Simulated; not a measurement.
Reactions of H4SeSi, SMILES `[SiH3][SeH]`.

Program: an electronic-structure code. Geometries: PBE0-D4/def2-TZVP. ΔE: electronic, gas phase. CCSD(T)/CBS adds triple-zeta CCSD(T) − MP2 to the extrapolated MP2 energy (def2 sets, frozen cores). This one scheme is used for every species, atoms too. Double bonds are as drawn, so ΔE can hold a change between cis and trans. No spin–orbit coupling; open shells (•) take unrestricted orbitals. Bonds to Se are less sure, by a few kJ/mol each and by 10 to 20 or more in all where they break to atoms, as the def2 sets lack core-valence functions. Scalar relativity is left out up to krypton. Each species was taken in one conformer, which may not be the lowest.

Question: Order these by ΔE at CCSD(T)/CBS, lowest first. (An estimate is asked.)
A. `[SiH3][SeH]` + `CB(C)N` → `CB(C)N[SiH3]` + H₂Se
B. `[SiH3][SeH]` + `CC(F)(F)CF` → `CC(F)(F)[SeH]` + `FC[SiH3]`
C. `[SiH3][SeH]` + `C/C(BN)=C\F` → `NB[Se][SiH3]` + `C/C=C\F`
D. `[SiH3][SeH]` + H• → `[SiH2][SeH]`• + H₂

Answer: D (-15.3 kcal/mol), C (-8.1 kcal/mol), A (+5.0 kcal/mol), B (+28.7 kcal/mol).

Largest T1 diagnostic: 0.014, for `[SiH2][SeH]`•.

Wall-clock times of runs on species here (2 to 15 atoms): PBE0-D4/def2-TZVP relaxation (12 runs), 0.15 to 67 s each; PBE0-D4/def2-TZVP vibrational analysis (9 runs), 0.15 s to 4.8 min each. They ran on 2 to 4 threads of various AMD EPYC, Arm Neoverse and Intel Xeon processors (where recorded). Some hosts were shared, so the times are rough. The program was a development build.
